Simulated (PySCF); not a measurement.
Saddle search on C2H8AlN, closed shell by partitioned rational-function steps on PBE0-D4/def2-TZVP gradients (PySCF 2.14 with density fitting (its default auxiliary sets; JK sets also for MP2 and CCSD(T))), from this start:

```
atom    x (Å)    y (Å)    z (Å)
 Al1  -0.0991  -0.6495  -0.2880
  C2   0.3271   0.7468   1.3687
  N3   0.0777  -1.9151   0.8187
  H4   0.2792  -0.5354   1.4503
  C5  -0.3992   0.3301  -1.9446
  H6  -0.6018   1.3274   1.2471
  H7   1.1511   1.2444   0.8300
  H8   0.5866   0.8072   2.4368
  H9   0.0574  -2.9181   0.9460
 H10  -0.4913   1.4158  -1.7791
 H11  -1.3222  -0.0188  -2.4371
 H12   0.4343   0.1651  -2.6490
```

| step | energy less the last (meV) | largest force (eV/Å) | curvature followed (eV/Å²) |
| --- | --- | --- | --- |
| 1 | 18.6 | 0.317 | -12.17 |
| 2 | 9.4 | 0.052 | -12.07 |
| 3 | 9.2 | 0.043 | -11.75 |
| 4 | 9.1 | 0.029 | -11.71 |
| 5 | 8.9 | 0.072 | -11.70 |
| 6 | 8.6 | 0.063 | -11.72 |
| 7 | 8.3 | 0.072 | -11.72 |
| 8 | 8.1 | 0.121 | -11.72 |
| 9 | 7.7 | 0.167 | -11.73 |
| 10 | 6.8 | 0.089 | -11.73 |
| 11 | 6.1 | 0.082 | -11.74 |
| 12 | 5.5 | 0.093 | -11.73 |
| 13 | 5.2 | 0.137 | -11.73 |
| 14 | 4.6 | 0.072 | -11.73 |
| 15 | 4.4 | 0.076 | -11.73 |
| 16 | 4.2 | 0.063 | -11.74 |
| 17 | 3.8 | 0.064 | -11.74 |
| 18 | 3.6 | 0.062 | -11.74 |
| 19 | 3.6 | 0.136 | -11.74 |
| 20 | 3.6 | 0.172 | -11.74 |
| 21 | 3.1 | 0.110 | -11.74 |
| 22 | 2.6 | 0.040 | -11.74 |
| 23 | 2.3 | 0.022 | -11.74 |
| 24 | 2.0 | 0.027 | -11.74 |
| 25 | 1.6 | 0.037 | -11.74 |
| 26 | 1.2 | 0.039 | -11.74 |
| 27 | 1.0 | 0.049 | -11.74 |
| 28 | 0.9 | 0.087 | -11.74 |
| 29 | 1.2 | 0.151 | -11.74 |
| 30 | 0.5 | 0.079 | -11.74 |
| 31 | 0.4 | 0.090 | -11.74 |
| 32 | 0.2 | 0.052 | -11.74 |
| 33 | 0.1 | 0.020 | -11.75 |
| 34 | 0.1 | 0.020 | -11.75 |
| 35 | 0.1 | 0.032 | -11.75 |
| 36 | 0.1 | 0.041 | -11.75 |
| 37 | 0.1 | 0.045 | -11.75 |
| 38 | 0.1 | 0.040 | -11.75 |
| 39 | 0.0 | 0.027 | -11.75 |
| 40 | 0.0 | 0.015 | -11.75 |

The search ended at:

```tsv
atom	x (Å)	y (Å)	z (Å)
Al1	-0.1716	-0.6316	-0.2624
C2	0.4663	0.7325	1.3283
N3	-0.0893	-1.8900	0.8545
H4	0.2858	-0.5433	1.4421
C5	-0.4467	0.3306	-1.9281
H6	-0.3883	1.4061	1.2089
H7	1.3249	1.1231	0.7729
H8	0.7424	0.7804	2.3849
H9	-0.2143	-2.8770	0.9979
H10	-1.2093	1.1066	-1.8197
H11	-0.7733	-0.3543	-2.7142
H12	0.4734	0.8166	-2.2653
```

Run time: a run of the PySCF calculation behind this (12 atoms in its input) took 20 min (wall time) on 4 threads of Intel Xeon at 2.5 GHz. The host was shared, so the time is rough.
